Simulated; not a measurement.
Final energies of CH2S (C=S) in kcal/mol relative to the state "singlet", each level at its own relaxed geometry (unnamed code in def2-TZVP; open shells unrestricted; singlets unrestricted at PBE, unrestricted at r2SCAN, unrestricted at B3LYP (VWN5), unrestricted at PBE0). Saddle points were followed down their imaginary modes. A few starts can't show that the lowest structure is among them.

The multiplicity alone is fixed; the levels may sit in different spatial states of the open shells. CCSD(T) was run as well and is left out as doubtful (T1 = 0.060).

The structure taken as zero, at PBE0/def2-TZVP:

```xyz
4

C     -0.1060     0.0193    -0.0195
S      1.4422    -0.2627     0.2655
H     -0.4385     0.8266    -0.6727
H     -0.8977    -0.5832     0.4267
```
Charge 0, spin multiplicity 1.

```csv
state,ends at PBE0 as,PBE,r2SCAN,B3LYP (VWN5),PBE0
triplet,bonds of the start (Cs),38.5,33.8,37.9,?
singlet,bonds of the start (C2v),0.0,0.0,0.0,0.0
```

Problem. Estimate the withheld PBE0 energies.

Solution. 
- triplet, PBE0: 36.0
